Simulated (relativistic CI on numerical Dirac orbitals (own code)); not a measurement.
No⁴⁺: q coefficients and field-shift factors

Computed by Dirac-Coulomb-Breit CI, orbitals from a KLI potential per configuration, valence Slater integrals scaled by 0.85, P86 correlation energy added to each configuration, derivatives by finite differences, QED left out (own radial code, finite nucleus).

CI space (outside the closed core [Xe] 4f14 5d10): 5f12.6s2.6p6, 5f11.6s2.6p6.6d, 5f14.6s2.6p4, 5f11.6s2.6p6.7s, 5f13.6s2.6p5, 5f11.6s2.6p6.7p, 5f10.6s2.6p6.7s2, 5f14.6s.6p5. Levels of other configurations are missing.

With x = (α/α₀)² − 1 an excitation energy changes as ω = ω₀ + qx; K = 2q/ω₀ is the relative enhancement. Terms are leading LS components, so labels can repeat. The field-shift factor is F = δν/δ⟨r²⟩ for the transition from the lowest level.

Lowest level 5f12.6s2.6p6 3H_6.

| Level | ω₀ (cm⁻¹) | q (cm⁻¹) | K | F (GHz/fm²) |
| --- | --- | --- | --- | --- |
| 5f12.6s2.6p6 3F_4 | 3434.2 | -1011 | -0.589 | 0.454 |
| 5f12.6s2.6p6 1D_2 | 14793.5 | -225.8 | -0.0305 | 3.14 |
| 5f12.6s2.6p6 3H_5 | 17395.3 | 14040 | 1.61 | 8.14 |
| 5f12.6s2.6p6 3F_4 | 21206.3 | 13950 | 1.32 | 8.93 |
| 5f12.6s2.6p6 3F_3 | 22333.8 | 13650 | 1.22 | 9.02 |
| 5f12.6s2.6p6 3P_2 | 33482.8 | 13050 | 0.779 | 11.2 |
| 5f12.6s2.6p6 3P_0 | 33657.3 | -40.12 | -0.00238 | 7.14 |
| 5f12.6s2.6p6 3H_4 | 38060.7 | 28350 | 1.49 | 17 |
| 5f12.6s2.6p6 1I_6 | 38224.8 | 11290 | 0.591 | 11.6 |
| 5f12.6s2.6p6 3P_1 | 41390.3 | 11950 | 0.578 | 12.4 |
| 5f12.6s2.6p6 1D_2 | 50496.9 | 25220 | 0.999 | 18.5 |
| 5f12.6s2.6p6 1S_0 | 79373.4 | 21580 | 0.544 | 23 |
| 5f11.6s2.6p6.6d 5G°_6 | 115013.6 | -90790 | -1.58 | 116 |

At this charge configurations can still be misplaced by up to about 7 % of their energy. Levels and lines within the n = 5 or 6 shells can be off by up to 10 % or somewhat more, and those that change n by about 2 %, since core polarisation is missing. Levels that differ in their count of f electrons can be misplaced by several ten thousand cm⁻¹, since the correlation energy of f electrons is missing or only estimated; rates across such gaps can be off by orders of magnitude.
